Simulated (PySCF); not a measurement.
Computed with PBE0-D3(BJ)/def2-TZVP // PBE0-D3(BJ)/def2-SVP (PySCF). All species are isolated molecules in the gas phase. One relaxed conformer stands for a flexible species; it need not be the lowest. Delta-SCF ions had no search for a lower state. 

Reference species (SMILES): `B[C@@]12CC[C@@H](C1)[C@@H](S)C2` (neutral, multiplicity 1).

```
Quantity                                   Value
--------------------------------------  --------
LUMO                                    -1.35 eV
HOMO                                    -6.68 eV
vertical ionisation energy (Delta-SCF)   8.71 eV
```

Changed species: `[C@@H]12CC[C@](C[C@H]2B)(C1)S`.

Q: Predict the effect on the LUMO, HOMO and vertical ionisation energy (Delta-SCF).

A: the LUMO decreases by 0.05 eV, to -1.40 eV; the HOMO is nearly the same; the vertical ionisation energy (Delta-SCF) falls by 0.04 eV, to 8.67 eV.
